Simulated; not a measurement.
One change: `[CH3][Al]([NH2])[AlH2]` becomes `[CH3][Al]([AlH2])[SiH3]`.

PBE0-D4/def2-TZVP geometries, multiplicity 1. Each molecule was computed in one conformer, which needn't be the lowest.

```
                                          property  `[CH3][Al]([NH2])[AlH2]`
             HOMO–LUMO gap (B3LYP/def2-TZVPP) / eV                      4.05
               HOMO energy (B3LYP/def2-TZVPP) / eV                     -6.43
               LUMO energy (B3LYP/def2-TZVPP) / eV                     -2.38
                LUMO energy (PBE0/def2-TZVPP) / eV                     -2.23
size of the dipole moment (ωB97M-V/def2-TZVPP) / D                      1.54
             LUMO energy (ωB97M-V/def2-TZVPP) / eV                     -0.57
```

Q: Give the same properties after the change, and the shifts. (Best estimate.)

A: Computed: 
```json
{"property": "HOMO–LUMO gap (B3LYP/def2-TZVPP) / eV", "`[CH3][Al]([AlH2])[SiH3]`": "4.10", "shift": "0.05"}
{"property": "HOMO energy (B3LYP/def2-TZVPP) / eV", "`[CH3][Al]([AlH2])[SiH3]`": "-6.36", "shift": "0.07"}
{"property": "LUMO energy (B3LYP/def2-TZVPP) / eV", "`[CH3][Al]([AlH2])[SiH3]`": "-2.27", "shift": "0.11"}
{"property": "LUMO energy (PBE0/def2-TZVPP) / eV", "`[CH3][Al]([AlH2])[SiH3]`": "-2.11", "shift": "0.12"}
{"property": "size of the dipole moment (ωB97M-V/def2-TZVPP) / D", "`[CH3][Al]([AlH2])[SiH3]`": "1.40", "shift": "-0.14"}
{"property": "LUMO energy (ωB97M-V/def2-TZVPP) / eV", "`[CH3][Al]([AlH2])[SiH3]`": "-0.52", "shift": "0.05"}
```

With PBE0 the HOMO rises by 0.07 eV and the LUMO rises by 0.12 eV, so the gap widens by about 0.05 eV. PBE moves the HOMO by -0.01 eV and ωB97M-V by 0.15 eV. Dipoles are sizes alone; their direction can turn.

B3LYP here is the variant with VWN-RPA as its local correlation; programs differ in this.

Wall times of runs on species here (11 to 12 atoms): PBE0-D4/def2-TZVPP single point (2 runs), 3.4 to 3.5 s each on 2 to 4 threads; B97M-V/def2-TZVPP single point, 11 s on 2 threads; wB97M-V/def2-TZVPP single point (2 runs), 14 to 15 s each on 2 to 4 threads; PBE0-D4/def2-TZVP relaxation (2 runs), 41 s to 2 min each on 2 to 4 threads; PBE0-D4/def2-TZVP vibrational analysis, 2.6 min on 2 threads. They ran on Arm Neoverse V1 or Arm Neoverse V2. The hosts were shared with other jobs. The program was a development build.
